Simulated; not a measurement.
Relaxation of C$_{2}$H$_{8}$BClO (13 atoms, charge 0, multiplicity 1), to a largest force component of 0.03 eV/Å in at most 50 steps.

Computed with RKS LDA/def2-SVP.

```xyz
13
Properties=species:S:1:pos:R:3
B -0.043 -0.609 -0.526
C 0.064 -0.179 2.252
H -0.886 -0.195 2.826
H 0.919 -0.207 2.959
H 0.103 0.751 1.656
C 1.373 -0.023 -0.759
H 2.150 -0.811 -0.684
H 1.428 0.431 -1.773
H 1.615 0.789 -0.042
Cl -1.508 0.399 -0.633
O -0.230 -1.966 -0.396
H -1.186 -2.175 -0.337
H 0.105 -1.072 1.597
```

Question: Where does it end, and by what steps?

Answer: It converged. After 14 steps the energy has fallen by 0.117 eV; H3 moved furthest, 0.69 Å.

```tsv
step	energy less start (eV)	largest force component (eV/Å)	accepted
0	0.0000	1.019	yes
1	-0.0839	0.645	yes
2	-0.0942	0.358	yes
3	-0.0986	0.103	yes
4	-0.1007	0.161	yes
5	-0.1032	0.141	yes
6	-0.1057	0.235	yes
7	-0.1095	0.158	yes
8	-0.1128	0.127	yes
9	-0.1122	0.293	no
10	-0.1098	0.335	no
11	-0.1145	0.049	yes
12	-0.1162	0.082	yes
13	-0.1169	0.074	yes
14	-0.1173	0.021	yes
```

```xyz
13
Properties=species:S:1:pos:R:3
B -0.044 -0.615 -0.735
C 0.044 -0.168 2.410
H -0.482 -0.305 3.376
H 1.057 0.242 2.595
H -0.532 0.532 1.771
C 1.413 -0.091 -0.780
H 2.154 -0.910 -0.681
H 1.606 0.467 -1.722
H 1.573 0.638 0.047
Cl -1.415 0.510 -0.936
O -0.319 -1.920 -0.556
H -1.280 -2.102 -0.542
H 0.130 -1.145 1.892
```

Whether the end is a true minimum wasn't checked by a vibrational analysis.

The run took 14 s on 4 threads of Arm Neoverse V1, on a shared host, peak memory 0.15 GiB.
